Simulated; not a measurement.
Valence configurations of neutral curium (all share [Rn]). Method: Dirac Kohn-Sham, LDA (Slater exchange, Perdew-Wang correlation), spin-unpolarised, spherical densities, finite nucleus; open shells fill j = l - 1/2 first; Fermi nuclear charge, rms radius 5.8153 fm; computed with a radial shooting solver on a logarithmic mesh with Libxc functionals. Energies are relative to 5f7 6d1 7s2; eigenvalues in eV.

| valence | E (eV) | e(5f5/2) | e(5f7/2) | e(6d3/2) | e(7p1/2) | e(7p3/2) |
|---|---|---|---|---|---|---|
| 5f7 6d1 7s2 | 0.000 | -7.051 | -5.667 | -2.423 | - | - |
| 5f8 7s2 | -2.009 | -3.599 | -2.310 | - | - | - |
| 5f7.5 6d1 7s1.5 | -0.084 | -4.879 | -3.546 | -1.743 | - | - |
| 5f6 7s2 7p2 | 9.267 | -15.651 | - | - | -3.313 | - |
| 5f7.5 6d1 7s1 7p0.5 | 1.292 | -5.432 | -4.097 | -2.165 | -1.792 | - |
| 5f5 6d1 7s2 7p2 | 19.796 | -19.721 | - | -7.661 | -3.454 | - |
| 5f5 6d2 7s1 7p2 | 19.885 | -18.080 | - | -6.690 | -3.170 | - |
| 5f5 6d1 7s1.5 7p2.5 | 22.493 | -20.535 | - | -8.331 | -3.844 | -2.524 |
| 5f5.5 6d0.5 7s1.5 7p2.5 | 16.775 | -18.484 | - | -7.809 | -3.772 | -2.498 |
| 5f8 6d1 7s1 | 0.644 | -3.007 | -1.724 | -1.209 | - | - |

NIST lists [Rn] 5f7 6d1 7s2 as the ground configuration; this level of theory puts 5f8 7s2 lower, by 2.009 eV. The energies are those of spherical spin-averaged densities, not of single terms.

Timing: 10 timed runs behind this needed 0.25 to 0.31 s of wall time each (median 0.27 s), on one thread (processor not recorded).
